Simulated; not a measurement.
`C=C[SiH2][SnH3]` and `C=C[SiH2][AlH2]` differ in one atom or group.

PBE0-D4/def2-TZVP geometries, multiplicity 1. Each molecule was computed in one conformer, which needn't be the lowest.

Elements past krypton have def2 core potentials.

```tsv
property	`C=C[SiH2][SnH3]`
size of the dipole moment (ωB97M-V/def2-TZVPP) / D	1.11
HOMO energy (B3LYP/def2-TZVPP) / eV	-7.22
HOMO energy (PBE/def2-TZVPP) / eV	-6.41
HOMO–LUMO gap (PBE/def2-TZVPP) / eV	4.69
HOMO–LUMO gap (PBE0/def2-TZVPP) / eV	6.65
size of the dipole moment (B3LYP/def2-TZVPP) / D	1.10
```

(1) What does the change do to each property? (Best estimate.)

## Answers

(1) Computed: 
```
                                          property  `C=C[SiH2][AlH2]`  shift
size of the dipole moment (ωB97M-V/def2-TZVPP) / D               0.57  -0.54
               HOMO energy (B3LYP/def2-TZVPP) / eV              -6.90   0.32
                 HOMO energy (PBE/def2-TZVPP) / eV              -6.07   0.34
               HOMO–LUMO gap (PBE/def2-TZVPP) / eV               3.30  -1.39
              HOMO–LUMO gap (PBE0/def2-TZVPP) / eV               5.08  -1.57
  size of the dipole moment (B3LYP/def2-TZVPP) / D               0.56  -0.54
```

With PBE0 the HOMO rises by 0.32 eV and the LUMO falls by 1.25 eV, so the gap narrows by about 1.57 eV. PBE moves the HOMO by 0.34 eV and ωB97M-V by 0.34 eV. Dipoles are sizes alone; their direction can turn.

B3LYP here is the variant with VWN-RPA as its local correlation; programs differ in this.

Positive LUMOs are unbound, so they and the gaps depend on the basis.

Wall-clock times of runs on species here (11 to 12 atoms): PBE0-D4/def2-TZVPP single point (2 runs), 2.3 to 4.3 s each on 2 to 4 threads; wB97M-V/def2-TZVPP single point (2 runs), 7 to 18 s each on 2 to 4 threads; PBE0-D4/def2-TZVP relaxation (2 runs), 23 s to 2.1 min each on 2 to 4 threads; PBE0-D4/def2-TZVP vibrational analysis, 3.4 min on 2 threads. They ran on Arm Neoverse V1 or Intel Xeon 6975P-C. The hosts were shared, so the times are rough. The program was a development build.
